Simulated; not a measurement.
The gradient vanishes at this geometry of [SiF5]−.

```xyz
6

Si     0.0000     0.0000    -0.0264
F      0.0000     0.0000     1.6047
F      1.6360     0.0000    -0.3945
F      0.0000     1.6360    -0.3945
F     -1.6360     0.0000    -0.3945
F      0.0000    -1.6360    -0.3945
```
Charge -1, spin multiplicity 1.

Question: A frequency calculation with PBE/def2-TZVPD, restricted follows. What does it show?

Answer: First-order saddle, 96i cm⁻¹. Vibrational wavenumbers (cm⁻¹): 96i, 280, 280, 412, 442, 448, 448, 490, 650, 796, 796, 824. The lowest imaginary mode moves mainly F4, F3, F6, F5. Stepping along it and relaxing lowers the energy by 2.87 kcal/mol: the bonds are kept, in a shape that is trigonal bipyramidal (that point against this one: sorted bond angles differing by up to 35°), and the point group is then D3h (minimum).
